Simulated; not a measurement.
The gradient vanishes at this geometry of Mo(O)2Cl2 (point group Cs).

```xyz
5

Mo     0.2182    -0.0514     0.0291
O      1.3502    -0.6142    -1.0436
O      0.6859     0.2599     1.8257
Cl    -0.6918     1.8323    -0.7994
Cl    -1.5624    -1.4267    -0.0118
```
Charge 0, spin multiplicity 3.

Task: Minimum or saddle, according to PBE0/def2-TZVP with def2 ECPs, unrestricted as run?

Result: Minimum. Modes (cm⁻¹): 104, 119, 160, 162, 238, 426, 432, 630, 1043. At this level the state lies 3.06 eV above the end found at multiplicity 1. At this point <S²> = 2.01. Spin–orbit coupling is left out, which matters for heavy atoms.
